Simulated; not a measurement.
`B/C=N/C` + `[OH][Al]([OH])[F]` → `B[O][Al]([OH])[F]` + `C=NC`  (ligand exchange at a B–C bond)

Computed with an electronic-structure code on PBE0-D4/def2-TZVP structures; ΔE is electronic, products minus reactants. CBS: MP2 limit from def2 TZ/QZ plus the TZ coupled-cluster correction, frozen cores. One conformer a species, not always the lowest.

```
            species  CCSD(T)/def2-TZVPP energy (Eh)
          `B/C=N/C`                      -159.07206
`[OH][Al]([OH])[F]`                      -493.41598
`B[O][Al]([OH])[F]`                      -518.82925
             `C=NC`                      -133.70980
```

Q: Work out ΔE.

A: ΔE = (-518.82925) + (-133.70980) − (-159.07206) − (-493.41598) = -0.05101 Eh = -133.9 kJ/mol. CCSD(T)/CBS gives -132.0 kJ/mol.

Largest T1 diagnostic among the species: 0.013.

In def2-TZVPP, CCSD(T) changes the Hartree–Fock value by +14.5 kJ/mol (the triples alone add +2.4 kJ/mol) and MP2 changes it by +14.8 kJ/mol. From BLYP to BHLYP (50 % exact exchange), in def2-TZVPP and without D4, ΔE moves by −8.1 kJ/mol.

Wall times of runs on species here (6 to 10 atoms): PBE0-D4/def2-TZVPP single point (4 runs), 1.8 to 3.4 s each; PBE0-D4/def2-TZVP vibrational analysis (4 runs), 58 s to 2.1 min each. They ran on 2 threads of Arm Neoverse V1 or Arm Neoverse V2 (where recorded). Some hosts were shared, and the program was a development build.
